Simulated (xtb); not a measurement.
xtb input (GFN2-xTB):

```bash
xtb mol.xyz --gfn 2 --ohess tight --chrg 1 --uhf 0
```
mol.xyz:
```
13

N      2.47544032    -0.39351513    -0.14618698
Si     1.02566148     0.25074200     0.48601904
N     -0.40299538    -0.59851099    -0.31329026
Si    -2.07706714     0.31093816    -0.17536826
H      2.97922450    -0.00672227    -0.87729326
H      2.98187811    -1.19572395     0.31902753
H      0.85343920     1.61723857     0.02809346
H      0.79954229    -0.06490197     1.85738522
H     -0.23045582    -0.72687044    -1.36044830
H     -0.52065108    -1.58094137     0.01131148
H     -2.11002012     0.76616635     1.19933350
H     -1.90864009     1.38062079    -1.16505421
H     -3.08845941    -0.68159762    -0.47400991
```

Output:

```
           -------------------------------------------------
          |                Calculation Setup                |
           -------------------------------------------------

           -------------------------------------------------
          |                 G F N 2 - x T B                 |
           -------------------------------------------------

        Reference                      10.1021/acs.jctc.8b01176
      * Hamiltonian:
        H0-scaling (s, p, d)           1.850000    2.230000    2.230000
        zeta-weighting                 0.500000
      * Dispersion:
        s8                             2.700000
        a1                             0.520000
        a2                             5.000000
        s9                             5.000000
      * Repulsion:
        kExp                           1.500000    1.000000
        rExp                           1.000000
      * Coulomb:
        alpha                          2.000000
        third order                    shell-resolved
        anisotropic                    true
        a3                             3.000000
        a5                             4.000000
        cn-shift                       1.200000
        cn-exp                         4.000000
        max-rad                        5.000000

          ...................................................
          :                      SETUP                      :
          :.................................................:
          :  # basis functions                  37          :
          :  # atomic orbitals                  35          :
          :  # shells                           19          :
          :  # electrons                        26          :
          :  max. iterations                   250          :
          :  Hamiltonian                  GFN2-xTB          :
          :  restarted?                      false          :
          :  GBSA solvation                  false          :
          :  PC potential                    false          :
          :  electronic temp.          300.0000000     K    :
          :  accuracy                    1.0000000          :
          :  -> integral cutoff          0.2500000E+02      :
          :  -> integral neglect         0.1000000E-07      :
          :  -> SCF convergence          0.1000000E-05 Eh   :
          :  -> wf. convergence          0.1000000E-03 e    :
          :  Broyden damping             0.4000000          :
          :  net charge                          1          :
          :  unpaired electrons                  0          :
          ...................................................

 iter      E             dE          RMSdq      gap      omega  full diag
   1    -13.5902412 -0.135902E+02  0.650E+00    4.69       0.0  T
   2    -13.6749426 -0.847014E-01  0.495E+00    4.08       1.0  T
   3    -13.6803607 -0.541804E-02  0.313E+00    4.46       1.0  T
   4    -13.6806417 -0.281068E-03  0.102E+00    4.44       1.0  T
   5    -13.6810745 -0.432723E-03  0.317E-01    4.53       1.0  T
   6    -13.6813345 -0.260017E-03  0.144E-01    4.50       1.0  T
[...]

 * 3 distinct bonds (by element types)

   Z      Z             #   av. dist./Å        max./Å        min./Å
   1 H    7 N           4     1.0143891     1.0193047     1.0091208
   1 H   14 Si          5     1.4542027     1.4569546     1.4487792
   7 N   14 Si          3     1.8203959     1.8918102     1.7017774

           -------------------------------------------------
          |               Frequency Printout                |
           -------------------------------------------------
 projected vibrational frequencies (cm⁻¹)
eigval :       -0.00    -0.00     0.00     0.00     0.00     0.00
eigval :       46.03   115.88   143.28   162.07   220.83   444.20
eigval :      482.34   518.63   551.65   555.21   577.34   609.57
eigval :      671.74   723.06   728.61   735.43   747.19   781.87
eigval :      796.64   951.16   956.52  1101.29  1478.95  1481.25
eigval :     2330.64  2340.35  2359.40  2370.04  2399.89  3319.48
eigval :     3339.30  3436.11  3471.45
 reduced masses (amu)
   1: 19.81   2: 16.44   3: 20.04   4: 21.42   5: 20.75   6: 15.60   7: 11.39   8:  3.72
   9: 15.19  10:  9.86  11: 12.87  12: 13.19  13:  4.65  14:  2.63  15:  2.34  16:  5.14
  17:  9.73  18: 10.85  19:  5.47  20:  2.09  21:  2.37  22:  2.36  23:  1.94  24:  2.69
  25:  4.25  26:  2.23  27: 16.36  28:  3.25  29:  2.10  30:  2.39  31:  1.91  32:  1.41
  33:  2.00  34:  2.18  35:  1.87  36:  2.03  37:  1.61  38:  1.66  39:  2.00
 IR intensities (km·mol⁻¹)
   1:  1.11   2:  2.94   3:  8.74   4:  7.12   5:  7.55   6:  6.60   7:  1.23   8:  1.41
   9:  0.83  10:  7.45  11: 13.80  12: 32.89  13: 59.82  14:  1.26  15: 25.71  16:136.23
  17: 57.21  18:368.77  19:151.27  20:115.75  21:102.03  22:184.52  23:188.31  24:189.53
  25:174.52  26:  4.26  27:101.37  28:311.88  29:114.70  30: 59.59  31:121.38  32: 76.58
  33:233.94  34:192.62  35:220.44  36: 14.81  37: 14.89  38: 46.13  39: 37.04
Molecule has no symmetry elements
It seems to be the C1 point group
 Raman intensities (Ä⁴*amu⁻¹)
   1:  0.00   2:  0.00   3:  0.00   4:  0.00   5:  0.00   6:  0.00   7:  0.00   8:  0.00
   9:  0.00  10:  0.00  11:  0.00  12:  0.00  13:  0.00  14:  0.00  15:  0.00  16:  0.00
  17:  0.00  18:  0.00  19:  0.00  20:  0.00  21:  0.00  22:  0.00  23:  0.00  24:  0.00
  25:  0.00  26:  0.00  27:  0.00  28:  0.00  29:  0.00  30:  0.00  31:  0.00  32:  0.00
  33:  0.00  34:  0.00  35:  0.00  36:  0.00  37:  0.00  38:  0.00  39:  0.00
 output can be read by thermo (or use thermo option).
 writing <g98.out> molden fake output.
 recommended (thermochemical) frequency scaling factor: 1.0
           -------------------------------------------------
          |             Thermodynamic Functions             |
           -------------------------------------------------

c1  symmetry found (for desy threshold:  0.10E+00) used in thermo

          ...................................................
          :                      SETUP                      :
          :.................................................:
          :  # frequencies                          33      :
          :  # imaginary freq.                       0      :
          :  linear?                             false      :
          :  only rotor calc.                    false      :
          :  symmetry                               c1      :
          :  rotational number                       1      :
          :  scaling factor                  1.0000000      :
          :  rotor cutoff                   50.0000000 cm⁻¹ :
          :  imag. cutoff                  -20.0000000 cm⁻¹ :
          :.................................................:

    mode    ω/cm⁻¹     T·S(HO)/kcal·mol⁻¹    T·S(FR)/kcal·mol⁻¹   T·S(vib)
   ------------------------------------------------------------------------
       1     46.03    -1.48514 ( 41.79%)    -1.08057 ( 58.21%)    -1.24966
       2    115.88    -0.94454 ( 96.65%)    -0.80735 (  3.35%)    -0.93994
       3    143.28    -0.82276 ( 98.54%)    -0.74450 (  1.46%)    -0.82161
       4    162.07    -0.75297 ( 99.10%)    -0.70802 (  0.90%)    -0.75257
       5    220.83    -0.58207 ( 99.74%)    -0.61641 (  0.26%)    -0.58216
   ------------------------------------------------------------------------

   temp. (K)  partition function   enthalpy   heat capacity  entropy
                                   cal/mol     cal/K/mol   cal/K/mol   J/K/mol
 298.15  VIB   147.                 3505.016     23.726     20.870
         ROT  0.139E+06              888.752      2.981     26.516
         INT  0.205E+08             4393.769     26.707     47.386
         TR   0.871E+27             1481.254      4.968     39.492
         TOT                        5875.0228    31.6750    86.8777   363.4963

       T/K    H(0)-H(T)+PV         H(T)/Eh          T*S/Eh         G(T)/Eh
   ------------------------------------------------------------------------
    298.15    0.936244E-02    0.102648E+00    0.412784E-01    0.613692E-01
   ------------------------------------------------------------------------

         :::::::::::::::::::::::::::::::::::::::::::::::::::::
         ::                  THERMODYNAMIC                  ::
         :::::::::::::::::::::::::::::::::::::::::::::::::::::
         :: total free energy         -13.483251858533 Eh   ::
         ::.................................................::
         :: total energy              -13.544621025417 Eh   ::
         :: zero point energy           0.093285116529 Eh   ::
         :: G(RRHO) w/o ZPVE           -0.031915949644 Eh   ::
         :: G(RRHO) contrib.            0.061369166885 Eh   ::
         :::::::::::::::::::::::::::::::::::::::::::::::::::::

optimized geometry written to: xtbopt.xyz

           -------------------------------------------------
          | TOTAL ENERGY              -13.544621025417 Eh   |
          | TOTAL ENTHALPY            -13.441973464187 Eh   |
          | TOTAL FREE ENERGY         -13.483251858533 Eh   |
          | GRADIENT NORM               0.000167891131 Eh/α |
          | HOMO-LUMO GAP               4.876216043877 eV   |
Note: The following floating-point exceptions are signalling: IEEE_UNDERFLOW_FLAG IEEE_DENORMAL
normal termination of xtb
           -------------------------------------------------

------------------------------------------------------------------------
------------------------------------------------------------------------
 total:
 SCF:
 ANC optimizer:
 analytical hessian:
```

It need not be the lowest isomer of its formula.
